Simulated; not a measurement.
Gas-phase electronic energies from the program, PBE0-D4/def2-TZVP geometries. CCSD(T)/CBS is the MP2 limit (def2-TZVPP, def2-QZVPP) plus CCSD(T) − MP2 in def2-TZVPP, frozen cores. This one scheme is used for every species. Functionals use def2-TZVPP. HSE06 is defined as in plane-wave codes. For Ga outer-core shells are correlated without core-valence functions, which leaves a few kJ/mol of doubt a bond. Scalar relativity is left out up to krypton. One conformer a species, not always the lowest.

Consider the ligand exchange at a Ga–O bond: `[F][Ga-]1([Cl])[O]C=CC=[O+]1` + HCl → `[F][Ga]([Cl])[Cl]` + `O=C/C=C\O`.

Question: Is it downhill or uphill in electronic energy at CCSD(T)/CBS, and by how much? (Estimate.)

Answer: Computed: Uphill: ΔE = +15.2 kcal/mol.

Question: What do these levels give: LDA (SPW92), BLYP-D4, r2SCAN-D4, HSE06-D4, PBE-QIDH, SCS-MP2/def2-TZVPP? (Best estimate.)

Answer: The calculation gave: LDA (SPW92) 10.9, BLYP-D4 12.3, r2SCAN-D4 13.9, HSE06-D4 12.5, PBE-QIDH 14.5, SCS-MP2/def2-TZVPP 15.8 kcal/mol.

Largest T1 diagnostic among the species: 0.018.

Leaving LDA and LC-ωPBE aside and taking each functional with its dispersion term where it has one, the values, not all of them listed here, spread over 7.5 kcal/mol, from PBE-D4 to BHLYP-D4. LDA lies +2.8 kcal/mol from PBE without D4. From BLYP to BHLYP (50 % exact exchange), in def2-TZVPP and without D4, ΔE moves by +6.4 kcal/mol.

Wall times of runs on species here (2 to 11 atoms): BLYP-D4/def2-TZVPP single point (4 runs), 0.2 to 10 s each on 2 threads, plus one NVIDIA H100 GPU for one of the runs; PBE0-D4/def2-TZVP vibrational analysis (4 runs), 1.5 s to 4.3 min each on 2 threads, plus one NVIDIA H100 GPU for one of the runs. The processor was AMD EPYC 7R13 (where recorded). Some hosts and some GPUs were shared with other jobs. The program was a development build.
